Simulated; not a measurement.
Results of a calculation; reference values are marked as such.
Species: the dysprosium ion Dy+. Configuration: [Xe] 4f9 5d1 6s1 (not the ground configuration).

Level of theory: scalar-relativistic Kohn-Sham, PBE, spin-polarised, spherical densities, finite nucleus; open shells are filled with parallel spins first (spin-orbit coupling, left out, can overturn this in heavy ions); Fermi nuclear charge, rms radius 5.2218 fm (a radial shooting solver on a logarithmic mesh with Libxc functionals).

Energy parts (eV):
total: -330781.00
kinetic: 356805.65
electron-nucleus: -808636.53
Hartree: 128198.41
exchange-correlation: -7148.54

Orbitals (lengths in bohr, moments of r in powers of bohr; r(max) is where P^2 peaks; r(90%) holds 90 % of the orbital's charge):
orbital,occ.,eigenvalue (eV),r(90%),<1/r>,<r^2>,r(max)
1s up,1,-53663.09,0.0382,74.55,0.0006095,0.01338
1s down,1,-53663.08,0.0382,74.55,0.0006095,0.01338
2s up,1,-8947.335,0.139,17.33,0.009521,0.07604
2s down,1,-8947.256,0.139,17.33,0.009521,0.07604
2p up,3,-7941.051,0.129,16.09,0.007708,0.06169
2p down,3,-7940.991,0.129,16.09,0.007707,0.06169
3s up,1,-2003.331,0.344,6.373,0.06290,0.2155
3s down,1,-2001.268,0.344,6.378,0.06282,0.2154
3p up,3,-1694.329,0.349,5.973,0.06318,0.2117
3p down,3,-1692.272,0.349,5.978,0.06309,0.2116
3d up,5,-1296.516,0.330,5.665,0.05289,0.1730
3d down,5,-1294.932,0.330,5.670,0.05278,0.1729
4s up,1,-408.8701,0.760,2.691,0.3163,0.4939
4s down,1,-404.3131,0.760,2.690,0.3164,0.4938
4p up,3,-306.9845,0.815,2.469,0.3576,0.5158
4p down,3,-302.4829,0.816,2.468,0.3578,0.5157
4d up,5,-168.1514,0.912,2.181,0.4279,0.5340
4d down,5,-163.7067,0.914,2.178,0.4292,0.5339
5s up,1,-60.1975,1.84,1.038,1.839,1.145
5s down,1,-57.6425,1.86,1.027,1.869,1.153
5p up,3,-35.7255,2.21,0.8710,2.563,1.300
5p down,3,-33.5930,2.23,0.8607,2.610,1.312
4f up,7,-17.1396,1.38,1.623,0.8552,0.5336
4f down,2,-13.0789,1.44,1.595,0.9243,0.5355
6s up,1,-10.0624,5.09,0.3582,13.84,3.090
5d up,1,-8.8545,3.96,0.5209,7.473,1.873
6s down,0,-8.3956,5.09,0.3580,13.90,3.105
5d down,0,-7.2012,3.97,0.5158,7.563,1.888

The highest occupied level is 5d up at -8.855 eV. The spin density at the nucleus is 40.19 e/bohr^3 (1s 0.16, 2s -0.97, 3s -14.10, 4s 3.13, 5s 10.35, 6s 41.63). Spin moment in Bohr magnetons: 7. Summed over all electrons, <r^2> = 56.54 bohr^2, which gives a Langevin (diamagnetic) susceptibility term of -44.8 x 10^-6 cm^3/mol. The electron density at the nucleus is 7.777e+05 e/bohr^3 (large components only).

Timing: the calculation behind this needed 0.38 s of wall time on one thread (processor not recorded).
